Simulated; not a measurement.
Input:

Input:
```yaml
crystal:
  periodic: [false, false, false]
  atoms:
    - {symbol: Li, position_ang: [-0.00000000, -0.00000000, -1.71462722]}
    - {symbol: Cl, position_ang: [0.00000000, 0.00000000, 0.30258127]}
basis:
  gaussian:
    orbitals: def2-TZVP
hamiltonian:
  xc: {name: r2SCAN}
relax: {f_tol: 0.003, max_steps: 100}
```

**Question.** Which total energy does the run end on?

**Answer.** -467.77150 Eh (r2SCAN/def2-TZVP). The basis has 51 functions.
